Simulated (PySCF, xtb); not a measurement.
C4H6BF, SMILES C1CC=CB1F.

xtb with GFN2-xTB at its own geometry gives an orbital gap of 3.90 eV and a dipole moment of 2.32 D.

The structure is a stationary point at TPSSh-D3(BJ)/def2-SVP. This is a generated structure with no PubChem entry under its InChIKey; it may be hypothetical. Other conformers were not sampled.

### Question
What does PBE/def2-TZVP run with PySCF give? (Estimate from the structure and the level; the computed values follow.)

### Answer
gap 4.78 eV (levels -6.79 and -2.01 eV), dipole 2.06 D.
